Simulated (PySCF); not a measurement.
Spectrum to structure. The calculation used TDDFT B3LYP/def2-SVPD, vertical, gas phase, core orbitals frozen in the response (PySCF 2.14.0, density-fitted response routines). Geometries: PBE0-D3(BJ)/def2-SVP, one conformer each. Relativistic effects are left out although some hold elements past zinc.

| state | λ (nm) | f |
| --- | --- | --- |
| S1 | 183.2 | 0.089 |
| S2 | 180.8 | 0.036 |
| S3 | 174.0 | 0.026 |
| S4 | 173.2 | 0.0014 |
| S5 | 171.7 | 0.0075 |
| S6 | 166.0 | 0.170 |
| S7 | 164.7 | 0.063 |
| S8 | 162.5 | 0.0019 |
| S9 | 161.7 | 0.0037 |
| S10 | 159.8 | 0.018 |

Triplets computed (Tamm–Dancoff): 6.25, 6.38, 6.54, 6.83 eV.

Orbital energies (eV): HOMO-3 -8.78, HOMO-2 -8.60, HOMO-1 -7.98, HOMO -7.60, LUMO -0.06, LUMO+1 0.08, LUMO+2 0.53.

Task: Which structure fits? All have the formula C4H12GeSi.
A. `[GeH3][SiH2]C1CCC1`
B. `C=C[CH2][GeH2][CH2][SiH3]`
C. `[SiH3][CH2][GeH2][CH]1CC1`
D. `[GeH3][CH2][SiH2]C1CC1`
E. `C=[C](C)[Ge@H]([CH3])[SiH3]`

Result: A. Its S1 lies at 6.77 eV; the nearest of the others has S1 at 7.08 eV. S1 is HOMO→LUMO (83%), HOMO→LUMO+1 (14%). Löwdin shares by element: HOMO germanium 26%, silicon 24%, carbon 17% or more, hydrogen 5% or more (atoms not listed hold the other 28%); LUMO germanium 35%, hydrogen 22% or more, silicon 11% (atoms not listed hold the other 32%). At the same level the other candidates give, for their lowest levels:
- `[SiH3][CH2][GeH2][CH]1CC1`: 175 nm (f 0.009); 171 nm (f 0.017); 168 nm (f 0.007); 165 nm (f 0.125); 160 nm (f 0.004); T1 6.90 eV; HOMO -7.79, LUMO 0.11 eV
- `[GeH3][CH2][SiH2]C1CC1`: 172 nm (f 0.004); 171 nm (f 0.006); 166 nm (f 0.007); 165 nm (f 0.147); 160 nm (f 0.018); T1 7.01 eV; HOMO -7.92, LUMO 0.07 eV
- `C=[C](C)[Ge@H]([CH3])[SiH3]`: 203 nm (f 0.164); 197 nm (f 0.008); 191 nm (f 0.060); 187 nm (f 0.032); 186 nm (f 0.104); T1 4.23 eV; HOMO -7.01, LUMO -0.38 eV
- `C=C[CH2][GeH2][CH2][SiH3]`: 202 nm (f 0.087); 196 nm (f 0.052); 191 nm (f 0.257); 181 nm (f 0.049); 178 nm (f 0.001); T1 4.20 eV; HOMO -6.86, LUMO -0.28 eV

The values belong to the conformer `[GeH3:1][SiH2:2][CH:3]1[CH2:4][CH2:5][CH2:6]1`: Ge1–Si2–C3–C4 -51°.

Without π bonds the low states are Rydberg-like; a valence basis with one diffuse set may place them up to an eV too high.

Timing: 5 timed runs behind this (TDDFT B3LYP/def2-SVPD; inputs of 18 atoms) took 82 s to 11 min of wall time each (median 5.4 min), on one thread of various Arm Neoverse processors. The hosts were shared with other jobs.
